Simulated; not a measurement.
Program: an electronic-structure code.

input.yaml

```yaml
crystal:
  periodic: [false, false, false]
  atoms:
    - { symbol: Zr, position_ang: [-0.09595, -0.031699, 0.132418] }
    - { symbol: Cl, position_ang: [-0.331633, -0.358507, 2.453985] }
    - { symbol: F, position_ang: [1.701067, -0.020103, -0.46731] }
    - { symbol: Cl, position_ang: [-1.377275, 1.726466, -0.759603] }
    - { symbol: F, position_ang: [-0.809606, -1.592235, -0.647354] }
    - { symbol: H, position_ang: [1.114526, 2.227062, 0.849118] }
    - { symbol: H, position_ang: [1.02147, 1.919816, 1.539245] }
basis:
  gaussian: { orbitals: def2-SVP }
hamiltonian:
  xc: r2scan
  dispersion: d4
neb:
  order_check: false
  images: 7
  f_tol: 0.03
  max_iterations: 8
  final_atoms:
    - { symbol: Zr, position_ang: [0.0563492, -0.54295275, -0.2538219] }
    - { symbol: Cl, position_ang: [0.71801411, -0.45722335, 1.99323523] }
    - { symbol: F, position_ang: [1.38966804, -1.41887573, -1.26622326] }
    - { symbol: Cl, position_ang: [-0.28855341, 1.60810142, -1.11819391] }
    - { symbol: F, position_ang: [-1.54267685, -1.53900552, -0.39780639] }
    - { symbol: H, position_ang: [0.34529952, 3.32811439, 1.7776198] }
  initial_path: idpp
```

Run as:

```bash
$ dft run input.yaml --threads 4 --pin off --max-ram 5120MiB --backend cpu --events-out ev --progress --plain --runs-dir out
```

What happens when this is run?

The input was rejected before any iteration.

```
Error: invalid value for `neb.final_atoms`: lists 6 atoms but crystal.atoms has 7 — the final endpoint must contain the same atoms in the same order
```

The r2SCAN-D4/def2-SVP path search behind this (7 atoms in its input) lasted 0.04 s of wall time on 4 threads of AMD EPYC 7R32 (Zen 2). The host was shared, and the program was a development build.
